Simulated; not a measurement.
Reactions of `[NH2][GaH][AlH2]`.

Isolated molecules relaxed with PBE0-D4/def2-TZVP; ΔE leaves out vibrations. CBS: MP2 limit from def2 TZ/QZ plus the TZ coupled-cluster correction, frozen cores. This one scheme is used for every species, atoms too. Double bonds are as drawn, so ΔE can hold a change between cis and trans. Functionals use def2-TZVPP. Open shells (•) are unrestricted, without spin–orbit coupling. Spin–orbit coupling would lower the free atoms: a little for Al; clearly for Ga. Bonds to Br, Ga, Se are less sure, by a few kJ/mol each and by 10 to 20 or more in all where they break to atoms, as the def2 sets lack core-valence functions. Scalar relativity is left out up to krypton. One conformer a species, not always the lowest.

| reaction | CCSD(T)/CBS(def2) (eV) |
| --- | --- |
| `[NH2][GaH][AlH2]` + HBr → `[NH2][GaH][Br]` + `[AlH3]` | -1.17 |
| `[NH2][GaH][AlH2]` + H₂Se → `[NH2][GaH][SeH]` + `[AlH3]` | -0.87 |
| `[NH2][GaH][AlH2]` + H₂O → `[NH2][GaH][OH]` + `[AlH3]` | ? |
| `[NH2][GaH][AlH2]` + `O=CN[SiH3]` → `O=C[N]([AlH2])[SiH3]` + `[NH2][GaH2]` | -0.76 |
| `[NH2][GaH][AlH2]` + `C/C=C/N` → `C/C=C\[NH][AlH2]` + `[NH2][GaH2]` | ? |
| `[NH2][GaH][AlH2]` + `NCS` → `NC[S][AlH2]` + `[NH2][GaH2]` | -1.00 |
| `[NH2][GaH][AlH2]` + H₂ → `[NH2][GaH2]` + `[AlH3]` | 0.06 |
| `[NH2][GaH][AlH2]` → Al• + Ga• + 5 H• + N• | 21.89 |
| `[NH2][GaH][AlH2]` + `NC[SiH2]N` → `NC[SiH2][NH][AlH2]` + `[NH2][GaH2]` | -0.88 |
| `[NH2][GaH][AlH2]` + `O[SiH2]O` → `[NH2][GaH][O][SiH2]O` + `[AlH3]` | ? |

(1) Fill in the missing values. (Estimate.)

Largest T1 diagnostic: 0.018, for Al•.

Answers

(1) The program gave: `[NH2][GaH][AlH2]` + H₂O → `[NH2][GaH][OH]` + `[AlH3]`: -0.34 eV; `[NH2][GaH][AlH2]` + `C/C=C/N` → `C/C=C\[NH][AlH2]` + `[NH2][GaH2]`: -0.88 eV; `[NH2][GaH][AlH2]` + `O[SiH2]O` → `[NH2][GaH][O][SiH2]O` + `[AlH3]`: -0.61 eV.

Wall-clock times of runs on species here (2 to 14 atoms): PBE0-D4/def2-TZVPP single point (20 runs), 0.05 to 4.5 s each; PBE0-D4/def2-TZVP relaxation (20 runs), 0.15 s to 3.1 min each; PBE0-D4/def2-TZVP vibrational analysis (15 runs), 0.15 s to 3.1 min each; CCSD(T)/def2-TZVPP single point (20 runs), 0.1 s to 16 min each. They ran on 2 to 4 threads of various AMD EPYC, Arm Neoverse and Intel Xeon processors (where recorded). Some hosts were shared with other jobs. The program was a development build.
